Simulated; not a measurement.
Reaction (formal exchange of groups at a C–Te bond): `FC(S)[TeH]` + `BC` → `BCC(F)S` + H₂Te

Program: an electronic-structure code. Geometries: PBE0-D4/def2-TZVP. ΔE: electronic, gas phase. CCSD(T)/CBS adds triple-zeta CCSD(T) − MP2 to the extrapolated MP2 energy (def2 sets, frozen cores). This one scheme is used for every species. Functionals use def2-TZVPP. B3LYP here is the variant with VWN-RPA as its local correlation; programs differ in this. Elements past krypton have def2 core potentials. For Te outer-core shells are correlated without core-valence functions, which leaves a few kJ/mol of doubt a bond. Each species was taken in one conformer, which may not be the lowest. Close contacts that the SMILES don't draw, and that count in the energies: S···B 2.15 Å in `BCC(F)S`.

CCSD(T)/CBS gives -5.8 kcal/mol.

(1) Another level gave -7.8 kcal/mol. Which?
A. B3LYP/def2-TZVPP
B. r2SCAN-D4/def2-TZVPP
C. MP2/def2-TZVPP
D. PBE0-D4/def2-TZVPP

Largest T1 diagnostic among the species: 0.012.

## Answers

(1) C. MP2/def2-TZVPP -7.8, B3LYP -3.9, r2SCAN-D4 -8.8, PBE0-D4 -9.9 kcal/mol.

In def2-TZVPP, CCSD(T) changes the Hartree–Fock value by −8.4 kcal/mol (the triples alone add −1.2 kcal/mol) and MP2 changes it by −8.2 kcal/mol.

CCSD(T)/CBS has its own doubt, a few kJ/mol and more with outer-core shells, so smaller differences from it don't rank the levels.

Wall times of runs on species here (3 to 11 atoms): PBE0-D4/def2-TZVPP single point (4 runs), 0.25 to 3.9 s each; CCSD(T)/def2-TZVPP single point (4 runs), 0.75 s to 2.6 min each. They ran on 2 to 4 threads of Arm Neoverse V1 (where recorded). Some hosts were shared, so the times are rough. The program was a development build.
